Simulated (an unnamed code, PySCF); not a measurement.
CH3ClSZn, SMILES C[S][Zn][Cl]. Atoms are numbered in the order given.

```xyz
7

Zn     0.1716    -0.3435     0.0000
Cl    -0.2601    -2.4077     0.0000
S      0.6199     1.7754     0.0000
C     -1.0703     2.4772     0.0000
H     -1.6374     2.1984     0.8987
H     -0.9477     3.5693     0.0000
H     -1.6374     2.1984    -0.8987
```

Geometry optimised at PBE0-D3(BJ)/def2-SVP. The structure was generated by enumeration; whether it is a known compound was not checked. The values are those of a single conformer.

Vertical ionisation energy (IE) and electron affinity (EA) in eV. Rows of orbital energies are one-electron estimates. Where ΔSCF, EOM or ADC give a negative EA the extra electron is unbound and the value depends on the basis.

```tsv
level	IE	EA
−ε(HOMO), −ε(LUMO), M06-2X/def2-TZVP (PySCF)	8.24	0.61
−ε(HOMO), −ε(LUMO), PBE/def2-TZVP (PySCF)	[?]	[?]
ΔSCF, PBE0/def2-SVPD (unnamed code), final states of multiplicity 2 and 2	9.28	-0.10
ΔSCF, PBE/def2-SVPD (unnamed code), final states of multiplicity 2 and 2	9.10	0.02
```

Problem. What belongs in the gaps? (Estimate from the structure and the level; the computed values follow.)

Solution. 
- −ε(HOMO), −ε(LUMO), PBE/def2-TZVP (PySCF), IE: 5.91
- −ε(HOMO), −ε(LUMO), PBE/def2-TZVP (PySCF), EA: 2.09

Problem. What vertical singlet–triplet gap does ΔSCF give with PBE0/def2-SVPD (unnamed code) and with PBE/def2-SVPD (unnamed code)? (Estimate from the structure and the level; the computed values follow.)

Solution. 4.33 and 4.06 eV (triplet above singlet where positive).
